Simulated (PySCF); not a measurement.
Si(H)(F)(Me)(Et), SMILES CC[SiH](F)C (CAM-B3LYP/def2-SVP optimised geometry):

```
14

Si    -1.541     0.233     0.000
C     -2.270    -0.594     1.502
F     -2.030     1.789     0.000
C      0.329     0.233     0.000
C      0.968    -1.156    -0.090
H     -2.067    -0.382    -1.251
H     -2.016    -1.666     1.527
H     -3.367    -0.510     1.504
H     -1.892    -0.133     2.427
H      0.662     0.862    -0.843
H      0.668     0.755     0.912
H      2.067    -1.097    -0.110
H      0.655    -1.689    -1.002
H      0.694    -1.789     0.768
```

Level of theory: CAM-B3LYP/def2-TZVP in PySCF 2.14.0.

Problem. What are the frontier orbital energies and the dipole moment?

Solution. HOMO-2 -11.44 eV, HOMO-1 -10.37 eV, HOMO -9.77 eV, LUMO 1.63 eV, LUMO+1 1.99 eV; dipole moment 1.95 D.

On the same geometry PBE/def2-TZVP (PySCF) gives HOMO-2 -8.50 eV, HOMO-1 -7.52 eV, HOMO -7.02 eV, LUMO -0.11 eV, LUMO+1 0.36 eV; dipole moment 1.87 D.

Meta-Löwdin charges at CAM-B3LYP/def2-TZVP: Si1 1.11, C2 -0.62, F3 -0.52, C4 -0.46, C5 -0.32, H6 -0.14, H7 0.13, H8 0.13, H9 0.13, H10 0.12, H11 0.11, H12 0.11, H13 0.11, H14 0.10.
